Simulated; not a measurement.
FH₂InS, SMILES `[F][InH][SH]`. Total charge 0; spin multiplicity 1. In takes the def2 core potential.

```xyz
5

F    -0.289   -0.019    1.863
In    0.692    0.036    0.174
S    -0.883   -0.044   -1.582
H     2.381    0.125    0.248
H    -1.901   -0.099   -0.704
```

**Question.** What are the harmonic wavenumbers in cm⁻¹ at PBE0-D4/def2-TZVP (finite differences of forces, unscaled)? (An estimate is asked.)

**Answer.** Computed: 113, 271, 362, 402, 444, 585, 677, 1904, 2705.

**Question.** Is this a minimum?

**Answer.** Yes, all 9 modes are real.

**Question.** Give the ideal-gas thermochemistry at 298.15 K and 1 bar (rigid rotor, harmonic oscillator; point group Cs, symmetry number 1).

**Answer.** Zero-point energy 44.6 kJ/mol; H(298) − E = 60.8 kJ/mol; entropy 317.4 J/(mol·K), of which translation 172.8, rotation 109.1, vibration 35.6; G(298) − E = -33.8 kJ/mol.

Wall times of runs on this molecule (5 atoms): PBE0-D4/def2-TZVP relaxation, 23 s; PBE0-D4/def2-TZVP vibrational analysis, 53 s. They ran on 2 threads of AMD EPYC 7R13. The hosts were shared, so the times are rough. The program was a development build.
